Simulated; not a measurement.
ClF₂H₃OSi₂ (`F[Si](F)(Cl)O[SiH3]`). Total charge 0; spin multiplicity 1.

```csv
atom,x (Å),y (Å),z (Å)
F1,0.423,-2.214,0.992
Si2,-0.020,-1.495,-0.337
F3,1.149,-1.685,-1.373
Cl4,-1.672,-2.396,-1.045
O5,-0.286,0.048,-0.073
Si6,0.036,1.600,0.365
H7,-1.199,2.390,0.164
H8,1.130,2.126,-0.485
H9,0.439,1.626,1.792
```

(1) List the harmonic frequencies (cm⁻¹, unscaled) at PBE0-D4/def2-TZVP. (Best estimate.)

Results:

(1) The program gave: 19i, 19, 34, 200, 219, 312, 340, 347, 530, 681, 727, 730, 911, 955, 955, 976, 985, 1201, 2245, 2251, 2259.

Wall-clock time of a run on this molecule: PBE0-D4/def2-TZVP vibrational analysis, 2.7 min. It ran on 4 threads of Intel Xeon Platinum 8259CL. Shared host; development build.
